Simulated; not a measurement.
Results of a calculation; reference values are marked as such.
Task: These are the eigenvalues of the occupied orbitals of an atom or ion with whole-number occupations (eV). Level of theory: scalar-relativistic Kohn-Sham, exchange-only LDA, spin-polarised, spherical densities, point nucleus (a radial shooting solver on a logarithmic mesh with Libxc functionals).

orbital  eigenvalue
1s up     -122470.8
1s down   -122470.7
2s up     -23210.91
2s down   -23210.81
2p up     -19151.28
2p down   -19151.16
3s up     -6013.237
3s down   -6012.849
3p up     -4893.217
3p down   -4892.811
3d up     -3956.737
3d down   -3956.398
4s up     -1661.537
4s down   -1661.176
4p up     -1296.057
4p down   -1295.700
4d up     -940.7556
4d down   -940.3660
4f up     -568.1606
4f down   -567.6764
5s up     -486.9587
5s down   -485.5313
5p up     -371.4829
5p down   -369.7135
5d up     -252.6243
5d down   -250.3558
6s up     -183.0463
6s down   -178.8761
6p up     -148.1347
5f up     -140.4855

Which element is it, and in what charge state? The configuration may be excited. Open shells, if any, are filled with parallel spins first.

Result: Z = 94, plutonium, charge +10: Pu10+ in [Hg] 5f2 6p2. The list shows which subshells hold electrons but not how many an open one holds; the 1s level, -4500.7 hartree, gives Z - s = 94.9 by -(Z - s)^2/2, which with screening and relativity narrows Z to a few neighbours, and the depths of the outer levels then fix element, charge and occupations together.

Timing: the run behind this needed 0.42 s of wall time on one thread (processor not recorded).
